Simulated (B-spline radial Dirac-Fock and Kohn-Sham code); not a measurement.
**How the binding energies of Ra⁷²⁺ add up**

System: Ra⁷²⁺, configuration [Ne] 3s2 3p4; nuclear rms radius 5.7211 fm (A = 226).

Calculated with a radial atomic solver, using ΔSCF Dirac-Fock with Breit, self-energy and vacuum polarisation, finite nucleus, configuration average. No correlation. Energies are counted from the vacuum level. Subshells whose hole state is unreliable or did not converge are left out.

All terms are in eV, carry their sign (relaxation lowers the binding energy) and add up to the binding energy; ⟨r⟩ is the mean radius of the orbital in the initial state.

| subshell | −ε (Koopmans) | relaxation | Breit | QED | binding energy | ⟨r⟩ (bohr) |
| --- | --- | --- | --- | --- | --- | --- |
| K (1s) | 111026.5 | -36.20 | -408.92 | -219.28 | 110362.1 | 0.015 |
| L1 (2s) | 25507.5 | -7.35 | -49.36 | -36.19 | 25414.6 | 0.060 |
| L2 (2p1/2) | 24819.6 | -10.10 | -79.83 | -2.41 | 24727.2 | 0.049 |
| M1 (3s) | 10147.5 | -0.85 | -12.07 | -9.82 | 10124.8 | 0.147 |
| M2,3 (3p) | 9335.3 | -0.90 | -13.37 | -1.47 | 9319.5 | 0.152 |

For the deepest level, K (1s), the Breit terms make up -0.371 % of the binding energy, QED -0.199 % and orbital relaxation -0.033 %.

Going to the tabulated ground configuration of the next ion removes an electron from M2,3 (3p), computed at 9319.5 eV. NIST lists 9040 ± 70 eV as the ionisation energy of this species (theoretical), -279.52 eV from the computed value. Where a p, d or f shell is open in either ion the computed value averages over both j values and all terms, while the table refers to the lowest levels; that difference holds spin-orbit splitting (largest in heavy or highly charged ions), term energies where several electrons share open shells, and correlation, and it can reach 10 % or more.
